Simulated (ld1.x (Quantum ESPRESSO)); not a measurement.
**Building the RRKJ potential for actinium (PBE, scalar-relativistic).**

- Element: Ac
- Generator: ld1.x (Quantum ESPRESSO) 7.5
- Type: norm-conserving RRKJ (Kleinman–Bylander form)
- Functional: PBE
- Relativity: scalar-relativistic
- Frozen core: [Xe] 4f14 5d10 6s2
- Valence charge: 9
- Reference configuration: 6p6 6d1 7s2 7p0
- Partial waves: 6p (bound): rc 3.35 bohr; 6d (bound): rc 3.95 bohr; 5f channel at 0.05 Ry: rc 3.55 bohr; 7s (bound): rc 4.05 bohr
- Local potential: the s channel
- Core correction: none

All-electron outer shells of the reference configuration (PBE, scalar-relativistic, ld1.x):

```csv
shell,level (eV),outermost node (bohr),outermost maximum (bohr)
5d,-80.13,0.45,0.86
6s,-40.59,0.84,1.45
6p,-20.12,0.95,1.75
7s,-3.94,1.90,3.76
6d,-2.25,1.17,2.65
7p,-1.18,2.40,5.20
```

Problem. Does the generator finish with these settings?

Solution. Yes, a potential is produced.

Problem. Estimate the cutoffs (Ry, on a coarse ladder) from which the occupation-weighted sum of valence levels, in a spherical-Bessel basis at the reference potential, stays within 10 and 1 mRy of its value at 400 Ry.

Solution. 10 Ry and 10 Ry.

Problem. What does a ghost test show?

Solution. No extra level below or beside the all-electron valence levels (p, d, f, s tested).

Problem. Which valence shell sets the plane-wave cutoff?

Solution. 6p: its level needs 10 Ry to come within 1 mRy, against 8 Ry for 7s.

Problem. Tests: 6p6 6d1 7s1 7p0; 6p6 6d1 7s0 7p0; 6p6 6d0 7s0 7p0; 6p6 6d1 7s1 7p1; 6p6 6d1 7s0 7p2; 6p6 6d0 7s2 7p1; 6p6 6d1.5 7s1.5 7p0. Which has the largest error in its energy relative to the reference configuration, and how large is it?

Solution. 6p6 6d1 7s0 7p2, with -608 meV (all-electron minus pseudo) on +5.82 eV.

Time and hardware: the calculation behind this took 3.9 s of wall time on one thread (processor not recorded).
